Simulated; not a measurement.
C₄H₇B, SMILES `BC=C1CC1` at its PBE0-D4/def2-TZVP geometry, where that method's forces vanish. Charge 0, multiplicity 1.

```xyz
12

B     1.9045   -0.5386    0.9857
C     0.4195   -0.2333    1.1625
C    -0.3449    0.0634    0.1094
C    -0.4284    0.2567   -1.3299
C    -1.6517    0.4146   -0.4272
H     2.3834   -0.5079   -0.1120
H     2.6023   -0.8088    1.9210
H    -0.0669   -0.2458    2.1366
H     0.0092    1.1529   -1.7573
H    -0.3779   -0.6162   -1.9724
H    -2.0310    1.4162   -0.2506
H    -2.4180   -0.3532   -0.4658
```

Problem. What forces (eV/Å) does ωB97M-V/def2-TZVPP give on these atoms? (Estimate.)

Solution. The program gave:
```
B1   0.167 -0.032 -0.036
C2  -0.135  0.024  0.044
C3   0.228 -0.088  0.293
C4   0.168  0.008 -0.370
C5  -0.396  0.081  0.045
H6  -0.060 -0.003  0.129
H7  -0.088  0.035 -0.123
H8   0.033  0.004 -0.087
H9  -0.047 -0.075  0.054
H10 -0.014  0.073  0.072
H11  0.056 -0.090 -0.020
H12  0.089  0.062 -0.001
```

Wall-clock times of runs on this molecule (12 atoms): PBE0-D4/def2-TZVPP single point, 1.9 s; wB97M-V/def2-TZVPP single point, 7.5 s; PBE0-D4/def2-TZVP relaxation, 19 s. They ran on 4 threads of Arm Neoverse V2. The hosts were shared with other jobs. The program was a development build.
